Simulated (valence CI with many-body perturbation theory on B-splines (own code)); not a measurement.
## Bh XCIV: one-electron terms

Calculated by valence CI with perturbative core correlation (CI+MBPT): four valence electrons over a frozen Dirac-Fock core [Ne], a basis of 11 s, 11 p, 10 d, 8 f, 5 g, 2 h functions for each j, with the one-electron correlation potential Σ1, the two-electron term Σ2, the three-electron term Σ3, Breit, model QED; selected CI, second order for the rest, scaled by the run's own slope (own B-spline code, finite nucleus).

The last digits are not significant, and no measured levels were compared; by estimate large intervals hold to a few tenths of a per cent, small ones and those within an open d or f shell to about a per cent. Among the levels kept, up to 690 cm⁻¹ of a level comes from second order outside the variational space, and about a tenth of that is noise between levels of different J, which matters for small intervals.

These are the spectroscopic orbitals of the CI (the correlating ones are not listed), shaped by the core and the other valence electrons. h is the expectation value of the core's Dirac-Fock operator, without the valence repulsion; Σ1 is computed up to l = 3 at one energy for each symmetry, that of its lowest orbital but kept below the first core excitation, so for empty shells it is not the orbital's own correlation shift; Breit and QED include the response of the core.

```tsv
Orbital	h (hartree)	Σ1 (cm⁻¹)	Breit (cm⁻¹)	QED (cm⁻¹)	⟨r⟩ (bohr)
3s1/2	-662.4	-9817	204280	178428	0.1092
4s1/2	-353.59	-3268	76412	70148	0.2069
5s1/2	-218.74	-1493	35640	33955	0.3369
6s1/2	-148.36	-811	19680	18936	0.4987
7s1/2	-107.13	-490	11995	11608	0.6924
8s1/2	-80.946	-319	7846	7619	0.9179
3p1/2	-651.69	-13583	344970	43041	0.1008
4p1/2	-349.25	-4525	129426	16663	0.1996
5p1/2	-216.6	-2086	59622	8094	0.3304
6p1/2	-147.16	-1138	32994	4523	0.4931
7p1/2	-106.39	-689	20139	2777	0.6877
8p1/2	-80.458	-450	13186	1825	0.9142
3p3/2	-563.29	-8402	134404	41439	0.1191
4p3/2	-313.25	-3105	53692	17004	0.2243
5p3/2	-198.64	-1498	32223	8542	0.3617
6p3/2	-136.97	-839	18298	4878	0.5310
7p3/2	-100.07	-518	11369	3041	0.7321
8p3/2	-76.27	-342	7545	2022	0.9649
3d3/2	-552.13	-11655	129464	-709	0.1004
4d3/2	-308.99	-3477	49235	455	0.2070
5d3/2	-196.56	-1579	23863	380	0.3454
6d3/2	-135.79	-862	13383	261	0.5157
7d3/2	-99.339	-525	8258	179	0.7179
3d5/2	-535.07	-8386	60689	6718	0.1055
4d5/2	-301.63	-2459	22108	3397	0.2133
5d5/2	-192.78	-1120	11201	1849	0.3531
6d5/2	-133.6	-614	6276	1100	0.5249
7d5/2	-97.961	-375	3875	703	0.7286
4f5/2	-299.6	-2559	4741	-975	0.1840
5f5/2	-191.76	-1262	3291	-484	0.3245
6f5/2	-133.02	-716	1975	-273	0.4970
7f5/2	-97.6	-445	1317	-169	0.7014
4f7/2	-296.4	-2234	1768	726	0.1872
5f7/2	-190.1	-1088	1205	388	0.3282
6f7/2	-132.06	-614	684	230	0.5012
7f7/2	-96.994	-381	455	147	0.7062
5g7/2	-189.93		109	-283	0.2872
6g7/2	-131.96		109	-165	0.4604
7g7/2	-96.926		81.9	-105	0.6657
5g9/2	-188.97		33.3	219	0.2896
6g9/2	-131.4		32.8	127	0.4631
7g9/2	-96.574		23.4	80.5	0.6686
6h9/2	-131.38				0.4104
6h11/2	-131.01				0.4123
```

Among the shells of the start configuration 3s2 3p2, Σ1 is largest in size for 3p1/2, where it is 0.0095 % of h.

Lowest root of each symmetry, sizes in configuration state functions:

```
J  Parity  Roots  Reference  Variational  Second order  Change by selected CI (cm⁻¹)  Change by second order (cm⁻¹)
0    even     16         64        27163         58343                        -24648                              0
1    even     24        131        31990        176935                        -20263                           -101
2    even     30        168        31999        181567                        -20788                           -259
3    even     18        122        31990        190057                        -23342                           -231
4    even     13         76        32000        180520                        -20547                           -324
5    even      3         27        31997         69936                        -19174                            -41
6    even      1          8        21027         75267                        -26066                            -22
0     odd     12         50        26911         33396                        -18126                             -1
1     odd     26        133        31999        141893                        -22916                           -129
2     odd     25        161        31994        126265                        -20724                           -187
3     odd     20        134        31999        181559                        -22656                           -302
4     odd     13         82        31994        152740                        -17775                           -284
5     odd      5         36        31995        108539                        -26806                           -110
6     odd      1         11        19325         71670                        -21365                            -21
```

Run time: the run behind this took 97 s on one thread of Arm Neoverse V2. The host was shared with other jobs, which can slow a run.
